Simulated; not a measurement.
Results of a calculation; reference values are marked as such.
All-electron atom: Sb4+ in [Kr] 4d10 5s1.

Code: a radial shooting solver on a logarithmic mesh with Libxc functionals. Model: scalar-relativistic Kohn-Sham, SCAN, spin-polarised, spherical densities, finite nucleus; open shells are filled with parallel spins first (spin-orbit coupling, left out, can overturn this in heavy ions); meta-GGA in the generalised Kohn-Sham scheme; Fermi nuclear charge, rms radius 4.6802 fm.

Energy parts (eV):
part                       energy
total                 -176307.284
kinetic                184402.158
electron-nucleus      -424357.950
Hartree                 68274.198
exchange-correlation    -4625.690

Orbitals (lengths in bohr, moments of r in powers of bohr; <r^-3> diverges for s and p1/2; r(90%) holds 90 % of the orbital's charge):
| orbital | occ. | eigenvalue (eV) | <r^-3> | r(90%) |
|---|---|---|---|---|
| 1s up | 1 | -30403.11 | - | 0.0511 |
| 1s down | 1 | -30403.04 | - | 0.0511 |
| 2s up | 1 | -4680.094 | - | 0.189 |
| 2s down | 1 | -4680.060 | - | 0.189 |
| 2p up | 3 | -4202.285 | 5038 | 0.174 |
| 2p down | 3 | -4202.238 | 5038 | 0.174 |
| 3s up | 1 | -959.2228 | - | 0.485 |
| 3s down | 1 | -959.1798 | - | 0.485 |
| 3p up | 3 | -802.1062 | 946.2 | 0.493 |
| 3p down | 3 | -802.0495 | 946.2 | 0.493 |
| 3d up | 5 | -563.2796 | 129.7 | 0.480 |
| 3d down | 5 | -563.2147 | 129.8 | 0.480 |
| 4s up | 1 | -195.7661 | - | 1.14 |
| 4s down | 1 | -195.6485 | - | 1.14 |
| 4p up | 3 | -147.3967 | 172.9 | 1.25 |
| 4p down | 3 | -147.2883 | 172.8 | 1.25 |
| 4d up | 5 | -76.7751 | 17.25 | 1.56 |
| 4d down | 5 | -76.4153 | 17.47 | 1.54 |
| 5s up | 1 | -50.7349 | - | 2.76 |

The highest occupied level is 5s up at -50.735 eV. The density falls to 0.001 e/bohr^3 at r = 3.12 bohr. The electron density at the nucleus is 2.15e+05 e/bohr^3 (large components only). Summed over all electrons, <r^2> = 24.74 bohr^2, which gives a Langevin (diamagnetic) susceptibility term of -19.6 x 10^-6 cm^3/mol.

Empty levels of this run are not shown, since the potential may be unsettled where no density lies.

Run time: the calculation behind this needed 0.32 s of wall time on one thread (processor not recorded).
